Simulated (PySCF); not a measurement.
CH8N2Si2, SMILES [SiH2]1[Si@H](NC1)N. Atoms are numbered in the order given.

```xyz
13

N      2.0257    -1.0370     0.6206
Si     0.5199    -0.7921    -0.1745
N     -0.8263    -0.5421     0.8992
C     -1.5903     0.6453     0.5189
Si    -0.3946     1.2592    -0.8636
H      2.4180    -0.3638     1.2674
H      2.7241    -1.6666     0.2458
H      0.4642    -1.9496    -1.1279
H     -1.1863    -1.1363     1.6397
H     -1.7135     1.3663     1.3484
H     -2.5994     0.4199     0.1245
H      0.3143     2.5304    -0.5088
H     -1.0299     1.4425    -2.2071
```
Charge 0, spin multiplicity 1.

Geometry optimised at PBE0-D3(BJ)/def2-SVP. The structure was generated by enumeration; whether it is a known compound was not checked. Other conformers were not sampled.

All values below come from PBE/def2-TZVP (PySCF).

ESP charges are fitted to the potential on shells at 1.4 to 2.0 van der Waals radii. Atomic charges (e):

| atom | ESP fit | IAO | meta-Löwdin | Löwdin | Mulliken |
|---|---|---|---|---|---|
| N1 | … | -0.84 | -0.71 | -0.25 | -0.56 |
| Si2 | 0.44 | 0.84 | 0.69 | -0.02 | 0.35 |
| N3 | -0.39 | -0.66 | -0.55 | -0.07 | -0.35 |
| C4 | … | -0.41 | -0.32 | -0.44 | -0.18 |
| Si5 | -0.01 | 0.34 | 0.25 | 0.19 | 0.01 |
| H6 | … | 0.27 | 0.24 | 0.15 | 0.23 |
| H7 | … | 0.27 | 0.24 | 0.15 | 0.23 |
| H8 | … | -0.15 | -0.13 | -0.04 | -0.06 |
| H9 | 0.27 | 0.25 | 0.22 | 0.15 | 0.19 |
| H10 | … | 0.13 | 0.11 | 0.12 | 0.10 |
| H11 | … | 0.13 | 0.10 | 0.12 | 0.10 |
| H12 | -0.02 | -0.10 | -0.07 | -0.03 | -0.02 |
| H13 | -0.02 | -0.10 | -0.07 | -0.03 | -0.02 |

Question: Some entries are withheld; supply them. (An estimate is asked for; the answer gives what the named calculation found.)

Answer: 
- N1, ESP fit: -0.96
- C4, ESP fit: -0.17
- H6, ESP fit: 0.39
- H7, ESP fit: 0.39
- H8, ESP fit: -0.09
- H10, ESP fit: 0.10
- H11, ESP fit: 0.08

Question: Give the Mayer and Wiberg (Löwdin basis) orders of the bonds. (Estimate from the structure and the level; the computed values follow.)

Answer: 
```json
[
 {"bond": "N1–Si2", "Mayer": "1.18", "Wiberg": "1.59"},
 {"bond": "Si2–N3", "Mayer": "1.20", "Wiberg": "1.40"},
 {"bond": "N3–C4", "Mayer": "1.01", "Wiberg": "1.36"},
 {"bond": "Si2–Si5", "Mayer": "0.90", "Wiberg": "1.01"},
 {"bond": "C4–Si5", "Mayer": "0.94", "Wiberg": "1.11"},
 {"bond": "N1–H6", "Mayer": "0.92", "Wiberg": "0.96"},
 {"bond": "N1–H7", "Mayer": "0.92", "Wiberg": "0.95"},
 {"bond": "Si2–H8", "Mayer": "0.90", "Wiberg": "0.90"},
 {"bond": "N3–H9", "Mayer": "0.90", "Wiberg": "0.91"},
 {"bond": "C4–H10", "Mayer": "0.94", "Wiberg": "0.89"},
 {"bond": "C4–H11", "Mayer": "0.94", "Wiberg": "0.89"},
 {"bond": "Si5–H12", "Mayer": "0.93", "Wiberg": "0.94"},
 {"bond": "Si5–H13", "Mayer": "0.93", "Wiberg": "0.94"}
]
```
